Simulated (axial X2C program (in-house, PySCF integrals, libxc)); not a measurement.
## AcO: from Re and ωe to a spectrum

A bond curve at the CCSD(T) level, with spin–orbit coupling, was computed with an in-house relativistic program for diatomic molecules (basis Ac dyall-cv3z [15s17p12d7f3g], O dyall-av3z [7s6p3d2f] (cores contracted in-house)) for the state Ω = 1/2 (⟨Sz⟩ = 0.50, ⟨Lz⟩ = 0.00 at HF). Its fit gives Re = 1.9655 Å, ωe = 753.1 cm⁻¹, ωexe = 2.09 cm⁻¹ and αe = 1.194e-03 cm⁻¹; the masses are 227.0277 and 15.9949 u. Two-component means X2C with spin–orbit coupling and atomic mean-field Coulomb and Gaunt terms.

Correlated methods: 17 electrons correlated (number of frozen shells: Ac 5 s, 4 p, 3 d, 1 f; O 1 s), 335 virtual spin orbitals or spinors in MP2, 140 natural virtuals in coupled cluster.

Question: Find the reduced mass, Be and the force constant.

Answer: From the CCSD(T) values: μ = 14.9422 u. Be = 16.8576/(μ Re²) = 0.292 cm⁻¹. k = 5.8918×10⁻⁷ μ ωe² = 4.99 mdyn/Å.

Question: Estimate the centrifugal constant by the Kratzer relation.

Answer: D = 4Be³/ωe² = 1.76e-07 cm⁻¹.

Question: A Morse curve ties αe to the other constants (Pekeris). How well does that hold?

Answer: αe(Morse) = 6Be²/ωe × (√(ωexe/Be) − 1) = 1.138e-03 cm⁻¹; the CCSD(T) curve gives 1.194e-03 cm⁻¹, a ratio of 0.95.

Question: Where do the fundamental and the first overtone lie?

Answer: ν(1←0) = ωe − 2ωexe = 748.9 cm⁻¹; ν(2←0) = 2ωe − 6ωexe = 1493.7 cm⁻¹.

Question: Estimate De from a Morse curve and compare with the computed well depth of 6.905 eV to Ac + O.

Answer: De(Morse) = ωe²/(4ωexe) = 8.411 eV against 6.905 eV computed, a ratio of 1.22. The extrapolation overshoots: the well softens faster than a Morse curve, or the lowest atomic limit lies below the one to which the curve heads.

One determinant describes the state; a PBE0 search over occupations chose it and may have missed a lower one. De is counted from the lowest determinant-based energies of the atoms at the same level, without counterpoise correction. Coupled cluster ran in a truncated set of natural virtual spinors; the MP2 energy of the rest was added. (T) has no such correction and the atoms are truncated less, which lowers De at CCSD(T) by a hundredth of an eV or more.

Time and hardware: the run behind this (2 atoms in its input) took 3.1 min of wall time on 2 threads of Arm Neoverse V2. The host was shared with other jobs, which can slow a run.
